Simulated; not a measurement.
Results of a calculation; reference values are marked as such.
Effect of the nuclear size on neutral bohrium, [Rn] 5f14 6d5 7s2. Level of theory: Dirac Kohn-Sham, LDA (Slater exchange, Perdew-Wang correlation), spin-unpolarised, spherical densities, finite nucleus; open shells are shared between the two j in proportion to 2j + 1; Fermi nuclear charge, rms radius 5.97 fm (a radial shooting solver on a logarithmic mesh with Libxc functionals). The rms radius is varied about that value; shifts are against it.

rms radius (fm)  total energy shift (eV)  density at nucleus (e/bohr^3)  1s1/2 shift (meV)  2s1/2 shift (meV)  6s1/2 shift (meV)  6p1/2 shift (meV)  7s1/2 shift (meV)  6d5/2 shift (meV)  7p1/2 (empty) shift (meV)
5.1609                              -410                      2.519e+07            -150000             -30000               -127              -10.1              -11.3               5.21                       1.11
5.6687                              -155                      2.332e+07             -56700             -11400              -48.1              -3.82              -4.26               1.97                      0.420
5.9733                                 0                      2.234e+07              0.000              0.000              0.000              0.000              0.000              0.000                      0.000
6.3138                               175                      2.134e+07              64000              12800               54.3               4.33               4.81              -2.23                     -0.474
6.708                                380                       2.03e+07             139000              27800                118               9.42               10.4              -4.83                      -1.03

Slopes of the eigenvalues against <r^2> in GHz/fm^2, as finite differences over the two radii next to the reference (eigenvalue slopes, not the field-shift constants of lines): 1s1/2 3780000, 2s1/2 756000, 6s1/2 3200, 6p1/2 255, 7s1/2 284, 6d5/2 -131, 7p1/2 (empty) -28.0.

Cost: 5 timed runs behind this needed 0.23 to 0.24 s of wall time each (median 0.23 s), on one thread (processor not recorded).
